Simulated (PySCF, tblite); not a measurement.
Isomers of C5H12F3PSi, one GFN2-xTB conformer each. Single-point energies are computed at PBE0/pcSseg-1 (PySCF, gas phase, no added dispersion term), electronic only.

Question: Rank them by PBE0/pcSseg-1 energy, lowest first (kcal/mol).
A. `[CH3:1][Si:2]([CH3:3])([CH3:4])[PH:5][CH2:6][C:7]([F:8])([F:9])[F:10]` with Si2–P5–C6–C7 -83°
B. `[CH3:1][P:2]([CH2:3][SiH3:4])[CH2:5][CH2:6][C:7]([F:8])([F:9])[F:10]` with C1–P2–C3–Si4 -76°, C1–P2–C5–C6 77°, P2–C5–C6–C7 176°
C. `[CH3:1][SiH:2]([CH3:3])[P:4]([CH3:5])[CH2:6][C:7]([F:8])([F:9])[F:10]` with C1–Si2–P4–C5 -163°, Si2–P4–C6–C7 -78°
D. `FC(P(C)[Si](C)(C)C)(F)F`
E. `[CH3:1][CH2:2][P:3]([CH2:4][SiH3:5])[CH2:6][C:7]([F:8])([F:9])[F:10]` with C1–C2–P3–C4 83°, C2–P3–C4–Si5 178°, C2–P3–C6–C7 91°

Answer: A (0.0), D (3.3), C (7.0), B (23.3), E (26.9).

GFN2-xTB itself gives, in the same order: 8.5, 9.0, 3.3, 0.0, 0.1. GFN2-xTB puts CP(C[SiH3])CCC(F)(F)F lowest instead; measured from each level's own lowest isomer, the values differ by up to 26.8 kcal/mol (CCP(C[SiH3])CC(F)(F)F: 0.1 against 26.9).

Q: Which frontier levels, dipoles and rotational constants go with these structures?

A: 
```json
{"SMILES": "C[Si](C)(C)PCC(F)(F)F", "HOMO (eV, PBE0/pcSseg-1)": "-7.05", "LUMO (eV)": "0.18", "dipole (D)": "2.76", "A, B, C (MHz)": "1579, 571.3, 538.3"}
{"SMILES": "CP(C(F)(F)F)[Si](C)(C)C", "HOMO (eV, PBE0/pcSseg-1)": "-7.12", "LUMO (eV)": "0.13", "dipole (D)": "2.86", "A, B, C (MHz)": "1358, 716.2, 639.3"}
{"SMILES": "C[SiH](C)P(C)CC(F)(F)F", "HOMO (eV, PBE0/pcSseg-1)": "-6.77", "LUMO (eV)": "0.22", "dipole (D)": "2.92", "A, B, C (MHz)": "1435, 631.1, 508.8"}
{"SMILES": "CP(C[SiH3])CCC(F)(F)F", "HOMO (eV, PBE0/pcSseg-1)": "-6.94", "LUMO (eV)": "0.47", "dipole (D)": "2.05", "A, B, C (MHz)": "2510, 325.5, 313.5"}
{"SMILES": "CCP(C[SiH3])CC(F)(F)F", "HOMO (eV, PBE0/pcSseg-1)": "-7.06", "LUMO (eV)": "0.42", "dipole (D)": "3.24", "A, B, C (MHz)": "1076, 630.6, 443.8"}
```

Q: What happens when harmonic zero-point energies from GFN2-xTB frequencies are added?

A: 
| SMILES | ZPE (kcal/mol) | electronic (kcal/mol) | with ZPE (kcal/mol) |
| --- | --- | --- | --- |
| C[Si](C)(C)PCC(F)(F)F | 101.2 | 0.0 | 0.0 |
| CP(C(F)(F)F)[Si](C)(C)C | 101.8 | 3.3 | 3.9 |
| C[SiH](C)P(C)CC(F)(F)F | 100.8 | 7.0 | 6.6 |
| CP(C[SiH3])CCC(F)(F)F | 98.4 | 23.3 | 20.6 |
| CCP(C[SiH3])CC(F)(F)F | 98.6 | 26.9 | 24.3 |

The zero-point energies span 3.4 kcal/mol. The order is unchanged.

Wall-clock times with 22 atoms in the input, where recorded: PBE0/pcSseg-1 NMR shielding in PySCF (5 runs), 37 s to 3 min each. They ran on one thread of Arm Neoverse V1 (where recorded). The times give a sense of scale. Some hosts were shared, so the times are rough.
